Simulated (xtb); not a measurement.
xtb input (GFN2-xTB):

```bash
xtb mol.xyz --gfn 2 --sp --chrg 1 --uhf 0
```
mol.xyz:
```
3

Ga     0.00000000     0.00000000     0.00000000
F      0.00000000     0.00000000     1.67033866
F     -0.00000000    -0.00000000    -1.67033866
```

Output:

```
           -------------------------------------------------
          |                Calculation Setup                |
           -------------------------------------------------

           -------------------------------------------------
          |                 G F N 2 - x T B                 |
           -------------------------------------------------

        Reference                      10.1021/acs.jctc.8b01176
      * Hamiltonian:
        H0-scaling (s, p, d)           1.850000    2.230000    2.230000
        zeta-weighting                 0.500000
      * Dispersion:
        s8                             2.700000
        a1                             0.520000
        a2                             5.000000
        s9                             5.000000
      * Repulsion:
        kExp                           1.500000    1.000000
        rExp                           1.000000
      * Coulomb:
        alpha                          2.000000
        third order                    shell-resolved
        anisotropic                    true
        a3                             3.000000
        a5                             4.000000
        cn-shift                       1.200000
        cn-exp                         4.000000
        max-rad                        5.000000

          ...................................................
          :                      SETUP                      :
          :.................................................:
          :  # basis functions                  18          :
          :  # atomic orbitals                  17          :
          :  # shells                            7          :
          :  # electrons                        16          :
          :  max. iterations                   250          :
          :  Hamiltonian                  GFN2-xTB          :
          :  restarted?                      false          :
          :  GBSA solvation                  false          :
          :  PC potential                    false          :
          :  electronic temp.          300.0000000     K    :
          :  accuracy                    1.0000000          :
          :  -> integral cutoff          0.2500000E+02      :
          :  -> integral neglect         0.1000000E-07      :
          :  -> SCF convergence          0.1000000E-05 Eh   :
          :  -> wf. convergence          0.1000000E-03 e    :
          :  Broyden damping             0.4000000          :
          :  net charge                          1          :
          :  unpaired electrons                  0          :
          ...................................................

 iter      E             dE          RMSdq      gap      omega  full diag
   1    -10.1850840 -0.101851E+02  0.308E+01    2.59       0.0  T
   2    -10.1857628 -0.678822E-03  0.192E+01    2.76       1.0  T
   3    -10.1834740  0.228883E-02  0.952E-01    2.65       1.0  T
   4    -10.1862067 -0.273270E-02  0.233E-01    2.80       1.0  T
   5    -10.1862196 -0.129578E-04  0.159E-01    2.80       1.0  T
   6    -10.1862220 -0.236895E-05  0.213E-02    2.79       2.7  T
   7    -10.1862221 -0.138039E-06  0.600E-03    2.79       9.6  T
   8    -10.1862221 -0.120611E-08  0.429E-04    2.79     134.7  T
   9    -10.1862221 -0.768274E-11  0.509E-05    2.79    1133.7  T

   *** convergence criteria satisfied after 9 iterations ***

         #    Occupation            Energy/Eh            Energy/eV
      -------------------------------------------------------------
         1        2.0000           -1.1652068             -31.7069
         2        2.0000           -1.1362302             -30.9184
         3        2.0000           -0.9285779             -25.2679
         4        2.0000           -0.8502006             -23.1351
         5        2.0000           -0.8502006             -23.1351
         6        2.0000           -0.8484321             -23.0870
         7        2.0000           -0.8478215             -23.0704
         8        2.0000           -0.8478215             -23.0704 (HOMO)
         9                         -0.7452114             -20.2782 (LUMO)
        10                         -0.4331134             -11.7856
        11                         -0.4331134             -11.7856
        12                         -0.3440485              -9.3620
        13                         -0.3440485              -9.3620
       ...                                ...                  ...
        17                          0.6350192              17.2798
      -------------------------------------------------------------
                  HL-Gap            0.1026101 Eh            2.7922 eV
             Fermi-level           -0.7965164 Eh          -21.6743 eV

 SCC (total)                   0 d,  0 h,  0 min,  0.007 sec
 SCC setup                      ...        0 min,  0.000 sec (  1.317%)
 Dispersion                     ...        0 min,  0.000 sec (  0.435%)
 classical contributions        ...        0 min,  0.000 sec (  0.259%)
 integral evaluation            ...        0 min,  0.001 sec (  7.577%)
 iterations                     ...        0 min,  0.004 sec ( 56.091%)
 molecular gradient             ...        0 min,  0.001 sec ( 14.733%)
 printout                       ...        0 min,  0.001 sec ( 18.275%)

         :::::::::::::::::::::::::::::::::::::::::::::::::::::
         ::                     SUMMARY                     ::
         :::::::::::::::::::::::::::::::::::::::::::::::::::::
         :: total energy             -10.172867382440 Eh    ::
         :: gradient norm              0.033353568111 Eh/a0 ::
         :: HOMO-LUMO gap              2.792162605600 eV    ::
         ::.................................................::
         :: SCC energy               -10.186222160614 Eh    ::
         :: -> isotropic ES            0.195255935758 Eh    ::
         :: -> anisotropic ES          0.001585368611 Eh    ::
         :: -> anisotropic XC         -0.003694754261 Eh    ::
         :: -> dispersion             -0.000632371518 Eh    ::
         :: repulsion energy           0.013354778174 Eh    ::
         :: add. restraining           0.000000000000 Eh    ::
         :: total charge               1.000000000000 e     ::
         :::::::::::::::::::::::::::::::::::::::::::::::::::::

           -------------------------------------------------
          |                Property Printout                |
           -------------------------------------------------

    * Orbital Energies and Occupations

         #    Occupation            Energy/Eh            Energy/eV
      -------------------------------------------------------------
         1        2.0000           -1.1652068             -31.7069
         2        2.0000           -1.1362302             -30.9184
         3        2.0000           -0.9285779             -25.2679
         4        2.0000           -0.8502006             -23.1351
         5        2.0000           -0.8502006             -23.1351
         6        2.0000           -0.8484321             -23.0870
         7        2.0000           -0.8478215             -23.0704
         8        2.0000           -0.8478215             -23.0704 (HOMO)
         9                         -0.7452114             -20.2782 (LUMO)
        10                         -0.4331134             -11.7856
        11                         -0.4331134             -11.7856
        12                         -0.3440485              -9.3620
        13                         -0.3440485              -9.3620
        14                         -0.2240288              -6.0961
        15                         -0.2240288              -6.0961
        16                          0.3331433               9.0653
Note: The following floating-point exceptions are signalling: IEEE_DENORMAL
normal termination of xtb
        17                          0.6350192              17.2798
      -------------------------------------------------------------
                  HL-Gap            0.1026101 Eh            2.7922 eV
             Fermi-level           -0.7965164 Eh          -21.6743 eV

     #   Z          covCN         q      C6AA      α(0)
     1  31 Ga       1.389     0.842   231.603    36.217
     2   9 F        0.695     0.079     8.729     3.488
     3   9 F        0.695     0.079     8.729     3.488

 Mol. C6AA /au·bohr⁶  :        415.158106
 Mol. C8AA /au·bohr⁸  :      33153.014878
 Mol. α(0) /au        :         43.193896

Wiberg/Mayer (AO) data.
largest (>0.10) Wiberg bond orders for each atom

 ---------------------------------------------------------------------------
     #   Z sym  total        # sym  WBO       # sym  WBO       # sym  WBO
 ---------------------------------------------------------------------------
     1  31 Ga   2.538 --     2 F    1.269     3 F    1.269
     2   9 F    1.606 --     1 Ga   1.269     3 F    0.337
     3   9 F    1.606 --     1 Ga   1.269     2 F    0.337
 ---------------------------------------------------------------------------

Topologies differ in total number of bonds
Writing topology from bond orders to xtbtopo.mol

molecular dipole:
                 x           y           z       tot (Debye)
 q only:        0.000       0.000       0.000
   full:       -0.000       0.000       0.000       0.000
molecular quadrupole (traceless):
                xx          xy          yy          xz          yz          zz
 q only:       -0.789       0.000      -0.789       0.000       0.000       1.578
  q+dip:       -0.073       0.000      -0.073      -0.000      -0.000       0.146
   full:        1.933      -0.000       1.933      -0.000       0.000      -3.866

           -------------------------------------------------
          | TOTAL ENERGY              -10.172867382440 Eh   |
          | GRADIENT NORM               0.033353568111 Eh/α |
          | HOMO-LUMO GAP               2.792162605600 eV   |
           -------------------------------------------------

------------------------------------------------------------------------
------------------------------------------------------------------------
 total:
 SCF:
```

It need not be the lowest isomer of its formula.
